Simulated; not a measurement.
All-electron atom: Lr in [Rn] 5f14 7s2 7p1 (the NIST ground configuration).

Calculated with a radial shooting solver on a logarithmic mesh with Libxc functionals: scalar-relativistic Kohn-Sham, PBE, spin-unpolarised, spherical densities, point nucleus; hard spherical wall at 7 bohr.

Energy parts (Ry):
part                        energy
total                  -75098.3028
kinetic                 94103.7230
electron-nucleus      -195472.8003
Hartree                 27436.2635
exchange-correlation    -1165.4891

Orbitals (lengths in bohr, moments of r in powers of bohr):
orbital,occ.,eigenvalue (Ry),<1/r>
1s,2,-11344.65,154.8
2s,2,-2219.724,36.47
2p,6,-1751.297,27.99
3s,2,-579.7727,13.22
3p,6,-453.1733,10.90
3d,10,-363.6406,9.951
4s,2,-157.0584,5.788
4p,6,-116.0009,4.888
4d,10,-81.87253,4.401
4f,14,-48.03381,4.059
5s,2,-36.79547,2.694
5p,6,-23.53645,2.259
5d,10,-11.68223,1.903
6s,2,-5.29496,1.141
6p,6,-2.25836,0.8597
5f,14,-0.93166,1.346
7s,2,-0.38997,0.3825
6d,0,-0.11126,0.4650
7p,1,0.01751,0.3030
6f,0,0.60941,0.2535

The highest occupied level is 7p at 0.238 eV. The configuration is held as typed, so some empty levels lie below it. Summed over all electrons, <r^2> = 87.20 bohr^2, which gives a Langevin (diamagnetic) susceptibility term of -69.1 x 10^-6 cm^3/mol. The density falls to 0.001 e/bohr^3 at r = 5.21 bohr.

Timing: the run behind this took 0.17 s of wall time on one thread (processor not recorded).
